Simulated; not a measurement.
Results of a calculation; reference values are marked as such.
Polarisability of the polonium ion Po+, [Hg] 6p3, at imaginary frequency. Code: a radial shooting solver on a logarithmic mesh with Libxc functionals. Model: scalar-relativistic Kohn-Sham, LDA (Slater exchange, VWN5 correlation), spin-polarised, spherical densities, finite nucleus; open shells are filled with parallel spins first (spin-orbit coupling, left out, can overturn this in heavy ions); Fermi nuclear charge, rms radius 5.5628 fm. Response by self-consistent Sternheimer equations with the Hartree and adiabatic LDA kernel, the relativistic mass of each level held fixed and spin-orbit coupling left out.

w (hartree)  alpha1(iw) (bohr^3)
0.00266                    25.74
0.0143                     25.71
0.0360                     25.56
0.0697                     25.07
0.118                      23.94
0.186                      21.79
0.280                      18.48
0.413                      14.39
0.605                      10.26
0.892                      6.791
1.35                       4.223
2.12                       2.429
3.59                       1.200
6.94                      0.4473
17.5                      0.1054

Static values: alpha1 = 25.74 bohr^3 (3.814 angstrom^3; uncoupled 40.51).

Cost: the run behind this took 8.6 s of wall time on one thread (processor not recorded).
